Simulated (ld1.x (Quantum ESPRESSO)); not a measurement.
# Building the ultrasoft potential for Cf (PBEsol, scalar-relativistic).

The input file (ld1.x (Quantum ESPRESSO) 7.5):

```
&input
   title='Cf', zed=98., rel=1, dft='PBESOL', iswitch=3,
   config='[Rn] 5f9 6d1 7s2 7p0',
   nld=4, rlderiv=4.60, eminld=-6.0, emaxld=5.0, deld=0.02
 /
 &inputp
   pseudotype=3, tm=.true., lloc=-1, rcloc=2.95,
   nlcc=.true., rcore=0.80,
   file_pseudopw='Cf.UPF', file_wfcaegen='ae.wfc', file_wfcncgen='nc.wfc', file_beta='beta', file_chi='chi', file_wfcusgen='us.wfc'
 /
8
6S  1  0   2.00   0.00  1.75  2.40  0.0
7S  2  0   2.00   0.00  1.75  2.40  0.0
6P  2  1   6.00   0.00  3.20  3.40  0.0
7P  3  1   0.00   0.00  3.20  3.40  0.0
6D  3  2   1.00   0.00  3.70  4.25  0.0
6D  3  2   0.00   0.25  3.70  4.25  0.0
5F  4  3   9.00   0.00  1.40  1.60  0.0
5F  4  3   0.00   1.75  1.40  1.60  0.0
 &test
   configts(1)='5f9 6s2 6p6 6d1 7s2 7p0'
 /
```

Command:

```bash
ld1.x < Cf.in > Cf.out
```

The program printed (shortened: banner, matrices, multipoles, cross overlaps and the repeated all-electron block are left out):

```
[... start of the log left out ...]
      Wfc-us  5F rcutus= 1.592  Estimated cut-off energy=   101.40 Ry

       Warning: n=4, l=3 expected 0 nodes, found 1
       Setting wfc to zero for this iteration
       (This warning will only be printed once per wavefunction)

       Zero norm: self consistency problem; state:  1 (l=  3, j=0.0)

       Warning: n=2, l=1 expected 0 nodes, found 1
       Setting wfc to zero for this iteration
       (This warning will only be printed once per wavefunction)

     ------------------- End of pseudopotential generation -------------------

     Computing logarithmic derivative in   4.57818
       Zero norm: self consistency problem; state:  1 (l=  3, j=0.0)

       Warning: n=1, l=0 expected 0 nodes, found 1
       Setting wfc to zero for this iteration
       (This warning will only be printed once per wavefunction)

       Zero norm: self consistency problem; state:  2 (l=  0, j=0.0)
       Zero norm: self consistency problem; state:  3 (l=  1, j=0.0)

       Warning: n=3, l=2 expected 0 nodes, found 2
       Setting wfc to zero for this iteration
       (This warning will only be printed once per wavefunction)

       Zero norm: self consistency problem; state:  4 (l=  2, j=0.0)

 %%%%%%%%%%%%%%%%%%%%%%%%%%%%%%%%%%%%%%%%%%%%%%%%%%%%%%%%%%%%%%%%%%%%%%%%%%%%%%
     Error in routine chargeps (1):
     negative rho
 %%%%%%%%%%%%%%%%%%%%%%%%%%%%%%%%%%%%%%%%%%%%%%%%%%%%%%%%%%%%%%%%%%%%%%%%%%%%%%

     stopping ...
```

The run stopped because the pseudo-density turned negative during the self-consistent test, most likely because a state had been found with a wrong node count and its wave set to zero before.

The run took about 1.8 s on one core of a shared server CPU.
